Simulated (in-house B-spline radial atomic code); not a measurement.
# Pa⁸⁺: [Xe] 4f14 5d10 6s2 6p3

Computed with a B-spline radial code for spherical atoms: Dirac-Hartree-Fock, average of configuration, Fermi nucleus of rms radius 5.69952 fm.

Effective charges: Z_r = [3n² - l(l+1)]/(2<r>) from the radius, Z_e = n√(-2ε) from the energy, and Slater's rules. Values are occupation-weighted means over j. An effective charge above Z reflects the relativistic contraction of the inner shells.

| shell | electrons | ε (eV) | <r> (bohr) | Z_r | Z_e | Slater |
| --- | --- | --- | --- | --- | --- | --- |
| 1s | 2 | -113520 | 0.01388 | 108.08 | 91.34 | 90.70 |
| 2s | 2 | -21385 | 0.05748 | 104.39 | 79.29 | 86.85 |
| 2p | 6 | -18169 | 0.05337 | 93.68 | 73.09 | 86.85 |
| 3s | 2 | -5539.2 | 0.1495 | 90.33 | 60.53 | 79.75 |
| 3p | 6 | -4617 | 0.1527 | 81.88 | 55.26 | 79.75 |
| 3d | 10 | -3663.9 | 0.1404 | 74.81 | 49.23 | 69.85 |
| 4s | 2 | -1523.6 | 0.3254 | 73.75 | 42.33 | 63.25 |
| 4p | 6 | -1213.1 | 0.3474 | 66.20 | 37.77 | 63.25 |
| 4d | 10 | -853.46 | 0.363 | 57.85 | 31.68 | 51.85 |
| 4f | 14 | -486.86 | 0.3617 | 49.77 | 23.93 | 40.45 |
| 5s | 2 | -429.09 | 0.6847 | 54.77 | 28.08 | 33.35 |
| 5p | 6 | -329.02 | 0.7623 | 47.88 | 24.59 | 33.35 |
| 5d | 10 | -206.87 | 0.8902 | 38.75 | 19.50 | 19.85 |
| 6s | 2 | -145.08 | 1.418 | 38.08 | 19.59 | 14.30 |
| 6p | 3 | -116.33 | 1.616 | 32.79 | 17.54 | 14.30 |

The least bound orbital is 6p3/2 at -112.4 eV, and it is also the most diffuse (<r> = 1.662 bohr).

Spin-orbit splittings of the orbital energies (j = l + 1/2 above j = l - 1/2 when positive): 2p 3630 eV, 3p 842.6 eV, 3d 170.6 eV, 4p 221.3 eV, 4d 41.13 eV, 4f 10.47 eV, 5p 51.82 eV, 5d 7.939 eV, 6p 11.77 eV.

For the 1s electron the small component carries 12.4 % of the norm, the zero-frequency Breit interaction raises the level by 491.7 eV, self-energy by 334.9 eV, and vacuum polarisation lowers it by 82.2 eV.

The density falls to 0.001 bohr⁻³ at 2.994 bohr; Σ<r²> = 32.279 bohr² gives, by the non-relativistic formula and without the paramagnetism of open shells, a Langevin diamagnetic susceptibility of -25.56×10⁻⁶ cm³/mol.

Timing: a run of the calculation behind this took 1.6 s of wall time on one thread (processor not recorded).
